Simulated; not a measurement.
Fm+, 99 electrons, occupied as [Rn] 5f11 7s1 7p1 (not the ground configuration).

Method: scalar-relativistic Kohn-Sham, r2SCAN, spin-unpolarised, spherical densities, finite nucleus; meta-GGA in the generalised Kohn-Sham scheme; Fermi nuclear charge, rms radius 5.89 fm (estimated from 0.836 A^(1/3) + 0.57 fm); computed with a radial shooting solver on a logarithmic mesh with Libxc functionals.

Energy parts (hartree):
part                       energy
total                 -34696.2709
kinetic                42396.0456
electron-nucleus      -89252.1108
Hartree                12709.6682
exchange-correlation    -549.8740

Orbitals (lengths in bohr, moments of r in powers of bohr; r(max) is where P^2 peaks; r(90%) holds 90 % of the orbital's charge):
| orbital | occ. | eigenvalue (hartree) | <r^2> | r(max) | <1/r> | r(90%) |
|---|---|---|---|---|---|---|
| 1s | 2 | -5245.103 | 0.0002050 | 0.006917 | 143.7 | 0.0225 |
| 2s | 2 | -1015.451 | 0.003025 | 0.04224 | 33.97 | 0.0790 |
| 2p | 6 | -816.2480 | 0.002845 | 0.03707 | 26.92 | 0.0789 |
| 3s | 2 | -264.0616 | 0.01941 | 0.1203 | 12.41 | 0.191 |
| 3p | 6 | -209.6523 | 0.02160 | 0.1252 | 10.46 | 0.204 |
| 3d | 10 | -168.2767 | 0.01816 | 0.1029 | 9.591 | 0.193 |
| 4s | 2 | -71.14664 | 0.08797 | 0.2669 | 5.435 | 0.399 |
| 4p | 6 | -53.38973 | 0.1051 | 0.2892 | 4.673 | 0.439 |
| 4d | 10 | -37.54280 | 0.1138 | 0.2917 | 4.211 | 0.464 |
| 4f | 14 | -21.54256 | 0.1078 | 0.2501 | 3.868 | 0.467 |
| 5s | 2 | -16.79874 | 0.3612 | 0.5443 | 2.502 | 0.800 |
| 5p | 6 | -11.13658 | 0.4651 | 0.6087 | 2.130 | 0.914 |
| 5d | 10 | -5.69444 | 0.6257 | 0.6774 | 1.794 | 1.08 |
| 6s | 2 | -2.77165 | 1.730 | 1.139 | 1.069 | 1.77 |
| 6p | 6 | -1.42766 | 2.728 | 1.378 | 0.8298 | 2.25 |
| 5f | 11 | -0.72576 | 1.381 | 0.8180 | 1.249 | 1.69 |
| 7s | 1 | -0.43748 | 12.61 | 2.927 | 0.3732 | 4.86 |
| 7p | 1 | -0.24738 | 22.04 | 3.925 | 0.2751 | 6.38 |

The highest occupied level is 7p at -6.732 eV. Summed over all electrons, <r^2> = 83.28 bohr^2, which gives a Langevin (diamagnetic) susceptibility term of -66 x 10^-6 cm^3/mol. The density falls to 0.001 e/bohr^3 at r = 5.06 bohr. The electron density at the nucleus is 1.368e+07 e/bohr^3 (large components only).

Cost: the calculation behind this took 0.18 s on one thread (processor not recorded).
